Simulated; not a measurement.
Question: Spin polarisation of the 5f4 shell in Np+. Start: [Rn] 5f(up 2, down 2) 6d(up 0.5, down 0.5) 7s(up 0.5, down 0.5); electrons of 5f are moved from spin down to spin up, other shells keep equal spins. Method: scalar-relativistic Kohn-Sham, SCAN, spin-polarised, spherical densities, finite nucleus; meta-GGA in the generalised Kohn-Sham scheme; Fermi nuclear charge, rms radius of each element as measured or else 0.836 A^(1/3) + 0.57 fm; computed with a radial shooting solver on a logarithmic mesh with Libxc functionals. Estimate the energy gained and the exchange splitting at a moment of 3 Bohr magnetons.

Answer: At moment 3 the spin-polarisation energy is -1.493 eV and the 5f exchange splitting 2.039 eV, that is 0.680 eV per Bohr magneton; E = -I m^2/4 would give I = 0.664 eV.

Timing: of two timed runs behind this, the shorter took 0.34 s of wall time and the longer 0.41 s, on one thread (processor not recorded).
